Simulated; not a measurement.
Reactions of `C=[N][AlH][SiH3]`.

Isolated molecules relaxed with PBE0-D4/def2-TZVP; ΔE leaves out vibrations. CCSD(T)/CBS adds triple-zeta CCSD(T) − MP2 to the extrapolated MP2 energy (def2 sets, frozen cores). This one scheme is used for every species. Functionals use def2-TZVPP. B3LYP here is the variant with VWN-RPA as its local correlation; programs differ in this. def2 core potentials past Kr. For Br, Sn outer-core shells are correlated without core-valence functions, which leaves a few kJ/mol of doubt a bond. Scalar relativity is left out up to krypton. One conformer a species, not always the lowest. Close contacts that the SMILES don't draw, and that count in the energies: Br···Al 2.67 Å in `[CH3][AlH][SiH2]Br`; Al···S 2.55 Å in `F[CH](S)[AlH][SiH3]`.

```json
{"reaction": "`C=[N][AlH][SiH3]` + `CN[SiH2]F` → `CN([SiH3])[SiH2]F` + `C=[N][AlH2]`", "ωB97X-V (eV)": "-0.41", "CCSD/CBS(def2) (eV)": "-0.43", "B3LYP-D4 (eV)": "-0.41", "HF/CBS(def2) (eV)": "-0.51"}
{"reaction": "`C=[N][AlH][SiH3]` + `[CH3][AlH][SiH2]Br` → `C=[N][AlH][SiH2]Br` + `[CH3][AlH][SiH3]`", "ωB97X-V (eV)": "0.05", "CCSD/CBS(def2) (eV)": "0.03", "B3LYP-D4 (eV)": "0.04", "HF/CBS(def2) (eV)": "-0.12"}
{"reaction": "`C=[N][AlH][SiH3]` + `C[CH2][AlH][CH3]` → `C=[N][AlH][CH2]C` + `[CH3][AlH][SiH3]`", "ωB97X-V (eV)": "0.05", "CCSD/CBS(def2) (eV)": "0.04", "B3LYP-D4 (eV)": "0.06", "HF/CBS(def2) (eV)": "0.02"}
{"reaction": "`C=[N][AlH][SiH3]` + `B[SiH2]F` → `[BH2][AlH][SiH3]` + `C=N[SiH2]F`", "ωB97X-V (eV)": "0.36", "CCSD/CBS(def2) (eV)": "0.34", "B3LYP-D4 (eV)": "0.40", "HF/CBS(def2) (eV)": "0.30"}
{"reaction": "`C=[N][AlH][SiH3]` + `BCCCCl` → `[SiH3][AlH][CH2]CCl` + `BCN=C`", "ωB97X-V (eV)": "1.09", "CCSD/CBS(def2) (eV)": "1.12", "B3LYP-D4 (eV)": "1.11", "HF/CBS(def2) (eV)": "1.18"}
{"reaction": "`C=[N][AlH][SiH3]` + `OCCO` → `OCCO[SiH3]` + `C=[N][AlH2]`", "ωB97X-V (eV)": "-0.82", "CCSD/CBS(def2) (eV)": "-0.85", "B3LYP-D4 (eV)": "-0.83", "HF/CBS(def2) (eV)": "-1.09"}
{"reaction": "`C=[N][AlH][SiH3]` + `C=CC(F)S` → `F[CH](S)[AlH][SiH3]` + `C=CN=C`", "ωB97X-V (eV)": "0.92", "CCSD/CBS(def2) (eV)": "0.97", "B3LYP-D4 (eV)": "0.90", "HF/CBS(def2) (eV)": "1.17"}
{"reaction": "`C=[N][AlH][SiH3]` + `N=C(N)O[SiH3]` → `C=[N][AlH][NH2]` + `N=C([SiH3])O[SiH3]`", "ωB97X-V (eV)": "-0.80", "CCSD/CBS(def2) (eV)": "-0.94", "B3LYP-D4 (eV)": "-0.85", "HF/CBS(def2) (eV)": "-0.87"}
{"reaction": "`C=[N][AlH][SiH3]` + `CB(N)C[SiH3]` → `C=[N][Al]([SiH3])[SiH3]` + `CB(C)N`", "ωB97X-V (eV)": "-0.05", "CCSD/CBS(def2) (eV)": "-0.05", "B3LYP-D4 (eV)": "-0.07", "HF/CBS(def2) (eV)": "0.00"}
{"reaction": "`C=[N][AlH][SiH3]` + `[OH][SnH]([F])[F]` → `[F][SnH]([F])[O][SiH3]` + `C=[N][AlH2]`", "ωB97X-V (eV)": "-0.91", "CCSD/CBS(def2) (eV)": "-0.98", "B3LYP-D4 (eV)": "-0.91", "HF/CBS(def2) (eV)": "-1.25"}
```

Question: Give the CCSD(T)/CBS values in the same order. (An estimate is asked.)

Answer: the program gave: -0.43, 0.06, 0.05, 0.34, 1.10, -0.82, 0.90, -0.94, -0.05, -0.94 eV.

Largest T1 diagnostic: 0.016, for `C=[N][Al]([SiH3])[SiH3]`.

Wall times of runs on species here (6 to 15 atoms): PBE0-D4/def2-TZVPP single point (28 runs), 1.1 to 6 s each on 2 to 4 threads; B3LYP-D4/def2-TZVPP single point (28 runs), 1.6 to 9.5 s each on 2 to 4 threads; wB97X-V/def2-TZVPP single point (28 runs), 3.2 to 16 s each on 2 to 4 threads; PBE0-D4/def2-TZVP relaxation (28 runs), 6.5 s to 7.6 min each on 2 to 4 threads; CCSD(T)/def2-TZVPP single point (28 runs), 11 s to 6.9 min each on 2 to 4 threads, plus one NVIDIA H100 GPU for 2 of the runs; PBE0-D4/def2-TZVP vibrational analysis (20 runs), 31 s to 4.7 min each on 2 to 4 threads. They ran on various AMD EPYC, Arm Neoverse and Intel Xeon processors (where recorded). Some hosts and some GPUs were shared with other jobs. The program was a development build.
